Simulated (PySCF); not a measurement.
**Computed data sheet: `C[CH2][In](<-[SH2])([CH2]C)[CH2]C` (In(H2S)Et3)**

Compound: In(H2S)Et3, C6H17InS.
Cartesian coordinates in Å at the PBE0-D3(BJ)/def2-SVP level; atoms count from 1:
```xyz
25
C6H17InS angstrom
In    -0.0597   -0.1101   -0.2769
S      0.2462   -0.2270    2.6179
H      0.8356   -1.4421    2.5952
H      1.4323    0.4195    2.6337
C      2.1006    0.0757   -0.6517
C      2.4816   -0.0354   -2.1248
H      2.6125   -0.7099   -0.0688
H      2.4441    1.0406   -0.2403
H      3.5700    0.0580   -2.2903
H      2.1780   -1.0037   -2.5566
H      2.0032    0.7482   -2.7358
C     -1.2882    1.7059   -0.2154
C     -0.7270    2.8053    0.6784
H     -2.3073    1.4276    0.1004
H     -1.3824    2.0716   -1.2527
H     -1.3430    3.7225    0.6632
H     -0.6702    2.4896    1.7348
H      0.2920    3.1024    0.3782
C     -1.0036   -2.0913   -0.3488
C     -2.2505   -2.2122    0.5187
H     -0.2480   -2.8425   -0.0613
H     -1.2485   -2.3082   -1.4030
H     -2.7147   -3.2135    0.4644
H     -2.0373   -2.0227    1.5853
H     -3.0258   -1.4846    0.2267
```

PBE0-D3(BJ)/def2-SVP geometry optimisation, gas phase, def2 core potentials past Kr (PySCF):

```yaml
Point_group: C1
Rotational_constants_A_B_C: 0.942, 0.802, 0.689 GHz
```

**B3LYP/def2-SVPD ground state and vertical TDDFT (core frozen in the response) (PySCF)**

```yaml
Dipole_moment: 2.02 D
HOMO_energy: -6.01 eV
LUMO_energy: -0.78 eV
HOMO–LUMO_gap: 5.23 eV
Lowest_singlet_excitation: 4.52 eV (274 nm, f = 0.006)
Strongest_line_among_the_10_lowest_singlet_transitions: S6 at 4.84 eV (256 nm, f = 0.024)
Lowest_triplet_excitation_Tamm–Dancoff: 4.45 eV
Static_isotropic_polarisability: 140.8 au
```

PBE0/pcSseg-1 (def2-TZVP on In) ground state and GIAO shieldings (PySCF):

```yaml
Lowest_Mulliken_atomic_charge: -0.57 e on C19
Highest_Mulliken_atomic_charge: +0.54 e on In1
13C_chemical_shifts_computed_TMS_as_zero_by_class: 14.3 (C6/C13/C20), 5.4 (C5/C12/C19) ppm
1H_chemical_shifts_computed_TMS_as_zero_by_class: 1.55 (H3/H4), 1.18 (H9/H10/H11/H16/H17/H18/H23/H24/H25), 0.47 (H7/H8/H14/H15/H21/H22) ppm
Isotropic_shieldings_of_nuclei_other_than_C_and_H_by_class: 683 (S2) ppm
Mayer_bond_orders_between_heavy_atoms: In1–S2 0.26, In1–C5 0.88, In1–C12 0.90, In1–C19 0.90, C5–C6 1.07, C12–C13 1.06, C19–C20 1.06
```

Monoisotopic mass from the formula: 236.0090 u.

S1 lies 0.71 eV below the HOMO–LUMO gap. No computed singlet falls in the visible range (750 to 380 nm, 1.65 to 3.26 eV); S1 lies 1.26 eV above its blue end. The largest Löwdin shares of the HOMO are 0.29 on C5, 0.20 on C12, 0.17 on In1 and 0.07 on C6. The principal polarisabilities are 130.0, 143.2 and 149.1 au; their mean is the isotropic value. The dipole matches unit charges of opposite sign 0.42 Å apart (1 e·Å = 4.8032 D). With B = h/(8π²I), that is 505.379 GHz u Å² over I, the principal moments of inertia are 536.5, 630.5 and 733.9 u Å² (most abundant isotopes).

Atoms past krypton carry effective core potentials; spin–orbit coupling is left out. Atoms bound to In lack the heavy atom's spin–orbit term in their shielding, so their NMR values are less reliable. NMR classes are plain means over equivalent atoms (diastereotopic ones count apart unless rotation or inversion swaps them), as if these changed places fast; in this geometry the members of some classes differ.

One conformer stands for the species.

Wall-clock times with 25 atoms in the input: PBE0/pcSseg-1 In:def2-TZVP NMR shielding, 3.2 min; TDDFT B3LYP/def2-SVPD, 4.6 min; PBE0-D3(BJ)/def2-SVP geometry optimisation, 15 min. They ran on one thread of AMD EPYC. Each time covers all that its run computed. The hosts were shared, so the times are rough.
